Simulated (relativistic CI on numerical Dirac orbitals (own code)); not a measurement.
# One change at a time: Cm39+

Base calculation: Dirac-Coulomb-Breit CI, orbitals from a KLI potential per configuration, model QED (radiative potential, 1s self-energy scaled to tabulated hydrogen-like ionisation energies), unscaled Slater integrals.

Configuration list (outside the closed core [Ar] 3d10): 4s2.4p6.4d10.4f11, 4s2.4p6.4d9.4f12, 4s2.4p6.4d10.4f10.5s, 4s2.4p6.4d8.4f13, 4s2.4p6.4d10.4f9.5s2, 4s2.4p6.4d10.4f10.5p, 4s2.4p5.4d10.4f12, 4s2.4p6.4d10.4f10.5d, 4s.4p6.4d10.4f12, 4s2.4p4.4d10.4f13, 4s2.4p5.4d9.4f13, 4p6.4d10.4f13, 4s.4p6.4d9.4f13, 4s.4p6.4d10.4f11.5s, 4s.4p5.4d10.4f13, 4p6.4d10.4f12.5s. Levels of other configurations are missing.

Variants: (1) valence Slater integrals scaled by 0.9; (2) Breit term removed; (3) QED terms removed. Shifts of the energy above 4s2.4p6.4d10.4f11 4I°_15/2, in cm⁻¹, for the lowest level and the first level of each name with at least 55 % of one term (blank where a level changes its place among those of its configuration and J or its character, or is not in the variant):

| Level | Base | Δ(1) | Δ(2) | Δ(3) |
| --- | --- | --- | --- | --- |
| 4s2.4p6.4d10.4f11 4I°_15/2 | 0 | 0 | 0 | 0 |
| 4s2.4p6.4d10.4f11 2D°_5/2 | 104347 | -9016 | -4473 | -16 |
| 4s2.4p6.4d10.4f11 4I°_13/2 | 114499 | +896 | +2861 | -430 |
| 4s2.4p6.4d10.4f11 4F°_7/2 | 162626 | -3694 | +209 | -417 |
| 4s2.4p6.4d10.4f11 2K°_15/2 | 171978 | -5548 | +4319 | -409 |
| 4s2.4p6.4d10.4f11 4G°_9/2 | 184765 | -5542 | +348 | -432 |
| 4s2.4p6.4d10.4f11 2P°_1/2 | 201380 | -6960 | -712 | -423 |
| 4s2.4p6.4d10.4f11 2I°_13/2 | 208831 | -8385 | +3858 | -433 |
| 4s2.4p6.4d10.4f11 4D°_7/2 | 224257 | -8981 | -366 | -443 |
| 4s2.4p6.4d10.4f11 2L°_17/2 | 224928 | -10816 | +6251 | -420 |
| 4s2.4p6.4d10.4f11 4I°_11/2 | 250793 | -841 | +5849 | -835 |
| 4s2.4p6.4d10.4f11 2G°_7/2 | 289437 | -10684 | +2500 | -668 |
| 4s2.4p6.4d10.4f11 2K°_13/2 | 311783 | -7048 | +7783 | -841 |
| 4s2.4p6.4d10.4f11 2L°_15/2 | 338495 | -9748 | +9104 | -851 |
| 4s2.4p6.4d10.4f11 4D°_1/2 | 347936 | -9393 | +3488 | -858 |
| 4s2.4p6.4d10.4f11 2F°_5/2 | 377878 | -22682 | -669 | -483 |
| 4s2.4p6.4d10.4f10.5s 6I_17/2 | 2124008 | +4454 | -10176 | -11104 |
| 4s2.4p6.4d10.4f10.5s 6I_15/2 | 2242300 | +5130 | -7625 | -11526 |

At this charge energies of transitions that change n are usually good to better than 1 %, and those within a shell (Δn = 0) to a few per cent. Terms inside the open d or f shell come out 10 to 20 % too wide with unscaled integrals.

Ionisation energy from the two ground configurations alone: base 1792.44 eV; valence Slater integrals scaled by 0.9 1792.86 eV. The NIST ASD value (theoretical) is 1730 eV. The gap of more than 2 % comes from missing correlation, or from a tabulated value that is itself an estimate.

LS names give the leading component of a level, which can be under half, so a name can repeat, a term be missing and a line seem to break the LS rules.

Cost: 4 timed runs behind this took 2.6 to 3 s of wall time each, on one thread (processor not recorded).
